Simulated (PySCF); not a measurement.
C3H8BFO, SMILES COB(C)CF. Atoms are numbered in the order given.

```xyz
14

C      2.4509     0.2521     0.1291
O      1.2414    -0.4199     0.3548
B      0.0193     0.0321    -0.0151
C     -0.2394     1.3926    -0.7616
C     -1.1608    -0.9532     0.3745
F     -2.4061    -0.4843     0.0053
H      2.3137     1.2006    -0.4132
H      3.1234    -0.3942    -0.4562
H      2.9371     0.4653     1.0940
H      0.2755     1.4196    -1.7373
H     -1.3132     1.5414    -0.9371
H      0.1398     2.2525    -0.1837
H     -0.9971    -1.9415    -0.0965
H     -1.1564    -1.1350     1.4664
```
Charge 0, spin multiplicity 1.

The structure is a stationary point at PBE0-D3(BJ)/def2-SVP. The geometry has at least one imaginary mode, so it is a saddle point at that level. This is a generated structure with no PubChem entry under its InChIKey; it may be hypothetical. Other conformers were not sampled.

Computed with PySCF with KT2/pcSseg-1.

GIAO shieldings, no solvent; atoms alike by connectivity are averaged. δ = σ(ref) − σ: ¹³C against TMS (σ = 185.1 ppm); ¹⁷O against H2O (σ = 330.4 ppm); ¹¹B against BF3 (σ = 89.8 ppm); ¹⁹F against CFCl3 (σ = 127.1 ppm); ¹H against TMS (σ = 31.47 ppm), references at their B3LYP-D3(BJ)/def2-TZVP geometries, non-relativistic.

Computed chemical shifts:
```json
[
 {"nucleus": "¹³C", "atoms": "C5", "count": "1", "δ (ppm)": "81.1"},
 {"nucleus": "¹³C", "atoms": "C1", "count": "1", "δ (ppm)": "57.7"},
 {"nucleus": "¹³C", "atoms": "C4", "count": "1", "δ (ppm)": "-2.4"},
 {"nucleus": "¹⁷O", "atoms": "O2", "count": "1", "δ (ppm)": "166.9"},
 {"nucleus": "¹¹B", "atoms": "B3", "count": "1", "δ (ppm)": "41.1"},
 {"nucleus": "¹⁹F", "atoms": "F6", "count": "1", "δ (ppm)": "-324.2"},
 {"nucleus": "¹H", "atoms": "H13, H14", "count": "2", "δ (ppm)": "4.64"},
 {"nucleus": "¹H", "atoms": "H7, H8, H9", "count": "3", "δ (ppm)": "4.16"},
 {"nucleus": "¹H", "atoms": "H10, H11, H12", "count": "3", "δ (ppm)": "0.82"}
]
```
